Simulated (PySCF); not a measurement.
## Levels of Es⁹⁶⁺ from EOM-EA-GCCSD

Reference: closed-shell Es⁹⁷⁺, 1s2; one electron is added. Calculated with PySCF 2.14, two-component X2C-1e with screened spin-orbit coupling, an uncontracted even-tempered set (15 s from 47 bohr⁻², ratio 2.6; 13 p from 62 bohr⁻², ratio 2.6; 6 d from 63 bohr⁻², ratio 2.8; 3 f from 2600 bohr⁻², ratio 2.8); frozen nothing; the 24 highest virtual spinors dropped; of the others 56 kept and the rest restored at second order. No Breit or QED terms. Binding energies in eV.

```tsv
level	Koopmans	second order	EOM-CCSD
2s1/2	39526.8	39527.2	39527.2
2p1/2	39241.2	39241.9	39241.9
2p3/2	33126.4	33126.8	33126.8
```

Electric-dipole lines between these computed levels:

```json
{"lower": "2s1/2", "upper": "2p1/2", "ΔE (eV)": "285.31", "vacuum wavelength (nm)": "4.346"}
{"lower": "2s1/2", "upper": "2p3/2", "ΔE (eV)": "6400.4", "vacuum wavelength (nm)": "0.1937"}
```

For comparison, the ionisation energy of Es⁹⁶⁺ is 39451.4 ± 1 eV (theoretical estimate listed by NIST; NIST Atomic Spectra Database, ionization energies).

Only part of the computed levels is shown.
